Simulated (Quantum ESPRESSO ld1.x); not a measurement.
Results of a calculation; reference values are marked as such.
All-electron atom: Am LXXV in [Ar] 3d3. Level of theory: scalar-relativistic Kohn-Sham, LDA (Slater exchange, VWN5 correlation), spin-polarised, spherical densities, point nucleus; open shells are filled with parallel spins first (ld1.x of Quantum ESPRESSO 7.5).

Radial electron density D(r) = 4 pi r^2 rho(r):

```
   r/bohr * D(r) (the largest magnitude, 176, reaches the edge; | marks zero)
 0.001391 |           *
 0.001543 |             *
 0.001712 |               *
 0.001915 |                 *
 0.002125 |                   *
 0.002377 |                     *
 0.002638 |                       *
 0.002927 |                          *
 0.003274 |                            *
 0.003632 |                               *
 0.004063 |                                 *
 0.004508 |                                   *
 0.005002 |                                     *
 0.005595 |                                       *
 0.006208 |                                         *
 0.006944 |                                          *
 0.007705 |                                          *
  0.00855 |                                          *
 0.009563 |                                          *
  0.01061 |                                         *
  0.01187 |                                       *
  0.01317 |                                      *
  0.01461 |                                     *
  0.01634 |                                    *
  0.01814 |                                     *
  0.02012 |                                      *
  0.02251 |                                        *
  0.02498 |                                           *
  0.02793 |                                               *
    0.031 |                                                  *
  0.03439 |                                                     *
  0.03847 |                                                      *
  0.04269 |                                                     *
  0.04775 |                                                 *
  0.05298 |                                            *
  0.05878 |                                       *
  0.06575 |                                 *
  0.07296 |                             *
   0.0816 |                           *
  0.09055 |                           *
   0.1005 |                             *
   0.1124 |                               *
   0.1247 |                               *
   0.1395 |                            *
   0.1548 |                       *
   0.1717 |                 *
   0.1921 |           *
   0.2131 |      *
   0.2384 |  *
   0.2645 |*
   0.2935 |*
   0.3283 *
   0.3643 *
   0.4074 *
   0.4521 *
```

D(r) has 3 maxima, at r = 0.00802, 0.0385, 0.118 bohr, and minima at 0.0167, 0.0836 bohr, inside which lie 1.86, 10.79 electrons.

Timing: the calculation behind this took 0.76 s (wall time) on one thread (processor not recorded).
